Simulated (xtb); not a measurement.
C2H6Al2F4, singlet, at a GFN2-xTB geometry (such geometries of metal compounds can be far from the true shape); GFN1-xTB with ALPB(water) in xtb 6.7.1.

The xtb input:
```
$ xtb mol.xyz --gfn 1 --alpb water --json

# file mol.xyz
14

Al     1.25537555    -0.04520550     0.01841484
Al    -1.25542875     0.04521618     0.01430249
C     -0.08384632     1.75854606    -0.19075182
H      0.88234424     2.03687963     0.27891306
H     -0.80184652     2.46316570     0.25456678
H     -0.00085581     2.03168938    -1.24984540
F      1.95803689     0.04930675     1.50313152
F      2.19298523     0.17648401    -1.31401683
C      0.08446437    -1.75867018    -0.18932952
H     -0.88324881    -2.03669797     0.27737232
H      0.80101176    -2.46299805     0.25878191
H      0.00491839    -2.03250526    -1.24850878
F     -1.96291507    -0.04832707     1.49678753
F     -2.18870037    -0.17734453    -1.32102635
```

What the program printed (banner, timings and long lists left out):

```
   ID    Z sym.   atoms
    1   13 Al     1, 2
    2    6 C      3, 9
    3    1 H      4-6, 10-12
    4    9 F      7, 8, 13, 14

           -------------------------------------------------
          |                Calculation Setup                |
           -------------------------------------------------

           -------------------------------------------------
          |                 G F N 1 - x T B                 |
           -------------------------------------------------

      * Solvation model:               ALPB
        Solvent                        water
        Parameter file                 internal GFN1-xTB/ALPB
        Dielectric constant                8.0200E+01
        Reference state                gsolv [1 M gas/solution]
        Free energy shift                  4.2456E-03 Eh       2.6642E+00 kcal/mol
        Temperature                        2.9815E+02 K
        Density                            1.0000E+00 kg/L
        Solvent mass                       1.8000E+01 g/mol
        Interaction kernel             P16
        Born radius scaling (c1)           1.9452E+00
        Born radii integrator          GBOBC
        Born offset                        0.0000E+00 a0       0.0000E+00 AA
        H-bond correction              true
        Ion screening                  false
        Surface tension                    1.0000E-05 Eh       1.5569E+01 dyn/cm
        Grid points                               230 per atom

          ...................................................
          :                      SETUP                      :
          :.................................................:
          :  # basis functions                  56          :
          :  # atomic orbitals                  54          :
          :  # shells                           30          :
          :  # electrons                        48          :
          :  # halogen bonds                     0          :
          :  max. iterations                   250          :
          :  Hamiltonian                  GFN1-xTB          :
          :  restarted?                      false          :
          :  GBSA solvation                   true          :
          :  PC potential                    false          :
          :  electronic temp.          300.0000000     K    :
          :  accuracy                    1.0000000          :
          :  -> integral cutoff          0.2500000E+02      :
          :  -> integral neglect         0.1000000E-07      :
          :  -> SCF convergence          0.1000000E-05 Eh   :
          :  -> wf. convergence          0.2000000E-04 e    :
          :  Broyden damping             0.4000000          :
          :  net charge                          0          :
          :  unpaired electrons                  0          :
          ...................................................

 iter      E             dE          RMSdq      gap      omega  full diag
   1    -30.9673095 -0.309673E+02  0.742E+00    4.24       0.0  T
   2    -30.9968564 -0.295469E-01  0.427E+00    4.06       1.0  T
   3    -30.9962636  0.592782E-03  0.729E-01    4.27       1.0  T
   4    -30.9974208 -0.115720E-02  0.658E-02    4.14       1.0  T
   5    -30.9974512 -0.303594E-04  0.180E-02    4.14       1.5  T
   6    -30.9974527 -0.146132E-05  0.498E-03    4.14       5.4  T
   7    -30.9974532 -0.498465E-06  0.211E-04    4.14     127.0  T
   8    -30.9974532 -0.551911E-09  0.567E-05    4.14     471.5  T
   9    -30.9974532 -0.356408E-10  0.803E-06    4.14    3327.6  T

   *** convergence criteria satisfied after 9 iterations ***

         :::::::::::::::::::::::::::::::::::::::::::::::::::::
         ::                     SUMMARY                     ::
         :::::::::::::::::::::::::::::::::::::::::::::::::::::
         :: total energy             -30.865149264482 Eh    ::
         :: total w/o Gsasa/hb       -30.865772570476 Eh    ::
         :: gradient norm              0.040739224401 Eh/a0 ::
         :: HOMO-LUMO gap              4.140870197736 eV    ::
         ::.................................................::
         :: SCC energy               -30.997453161034 Eh    ::
         :: -> electrostatic           0.115838405444 Eh    ::
         :: -> Gsolv                  -0.008614246476 Eh    ::
         ::    -> Gelec               -0.009237552470 Eh    ::
         ::    -> Gsasa               -0.001286763143 Eh    ::
         ::    -> Ghb                 -0.002335537534 Eh    ::
         ::    -> Gshift               0.004245606671 Eh    ::
         :: repulsion energy           0.137572546089 Eh    ::
         :: dispersion energy         -0.005268649538 Eh    ::
         :: halogen bond corr.         0.000000000000 Eh    ::
         :: add. restraining           0.000000000000 Eh    ::
         :: total charge               0.000000000000 e     ::
         :::::::::::::::::::::::::::::::::::::::::::::::::::::

           -------------------------------------------------
          |                Property Printout                |
           -------------------------------------------------

    * Orbital Energies and Occupations

         #    Occupation            Energy/Eh            Energy/eV
      -------------------------------------------------------------
         1        2.0000           -0.8356052             -22.7380
       ...           ...                  ...                  ...
        12        2.0000           -0.5405365             -14.7087
        13        2.0000           -0.5384733             -14.6526
        14        2.0000           -0.5337918             -14.5252
        15        2.0000           -0.5325663             -14.4919
        16        2.0000           -0.5260316             -14.3140
        17        2.0000           -0.5218936             -14.2014
        18        2.0000           -0.5200375             -14.1509
        19        2.0000           -0.5195131             -14.1367
        20        2.0000           -0.5177878             -14.0897
        21        2.0000           -0.5177380             -14.0884
        22        2.0000           -0.5161099             -14.0441
        23        2.0000           -0.4934989             -13.4288
        24        2.0000           -0.4422748             -12.0349 (HOMO)
        25                         -0.2901006              -7.8940 (LUMO)
        26                         -0.2714603              -7.3868
        27                         -0.1530541              -4.1648
        28                         -0.1491749              -4.0593
        29                         -0.1299955              -3.5374
        30                         -0.1289340              -3.5085
        31                         -0.1252310              -3.4077
        32                         -0.0781188              -2.1257
        33                         -0.0683598              -1.8602
        34                          0.0106991               0.2911
        35                          0.0408160               1.1107
       ...                                ...                  ...
        54                          1.4641317              39.8411
      -------------------------------------------------------------
                  HL-Gap            0.1521742 Eh            4.1409 eV
             Fermi-level           -0.3661877 Eh           -9.9645 eV

  Mulliken/CM5 charges         n(s)   n(p)   n(d)
     1Al    0.63031  0.52173   0.849  1.060  0.461
     2Al    0.63031  0.52173   0.849  1.060  0.461
     3C    -0.20715 -0.30870   1.051  3.156  0.000
     4H     0.11358  0.18270   0.886  0.000  0.000
     5H     0.10322  0.15981   0.897  0.000  0.000
     6H     0.09388  0.15109   0.906  0.000  0.000
     7F    -0.36770 -0.35402   1.776  5.592  0.000
     8F    -0.36613 -0.35262   1.775  5.591  0.000
     9C    -0.20715 -0.30870   1.051  3.156  0.000
    10H     0.11358  0.18270   0.886  0.000  0.000
    11H     0.10322  0.15981   0.897  0.000  0.000
    12H     0.09388  0.15110   0.906  0.000  0.000
    13F    -0.36770 -0.35402   1.776  5.592  0.000
    14F    -0.36613 -0.35262   1.775  5.591  0.000

Wiberg/Mayer (AO) data.
largest (>0.10) Wiberg bond orders for each atom

 ---------------------------------------------------------------------------
     #   Z sym  total        # sym  WBO       # sym  WBO       # sym  WBO
 ---------------------------------------------------------------------------
     1  13 Al   3.571 --     8 F    1.019     7 F    1.006     9 C    0.696
                             2 Al   0.313     3 C    0.309
     2  13 Al   3.571 --    14 F    1.019    13 F    1.006     3 C    0.696
                             1 Al   0.313     9 C    0.309
     3   6 C    3.956 --     6 H    0.923     5 H    0.905     4 H    0.854
                             2 Al   0.696     1 Al   0.309     9 C    0.146
     4   1 H    0.991 --     3 C    0.854
     5   1 H    0.985 --     3 C    0.905
     6   1 H    0.986 --     3 C    0.923
     7   9 F    1.120 --     1 Al   1.006
     8   9 F    1.121 --     1 Al   1.019
     9   6 C    3.956 --    12 H    0.923    11 H    0.905    10 H    0.854
                             1 Al   0.696     2 Al   0.309     3 C    0.146
    10   1 H    0.991 --     9 C    0.854
    11   1 H    0.985 --     9 C    0.905
    12   1 H    0.986 --     9 C    0.923
    13   9 F    1.120 --     2 Al   1.006
    14   9 F    1.121 --     2 Al   1.019
 ---------------------------------------------------------------------------

Topologies differ in total number of bonds
Writing topology from bond orders to xtbtopo.mol

 dipole moment from electron density (au)
     X       Y       Z
   0.0005  -0.0001  -0.2811  total (Debye):    0.714

           -------------------------------------------------
          | TOTAL ENERGY              -30.865149264482 Eh   |
          | GRADIENT NORM               0.040739224401 Eh/α |
          | HOMO-LUMO GAP               4.140870197736 eV   |
           -------------------------------------------------

normal termination of xtb
```
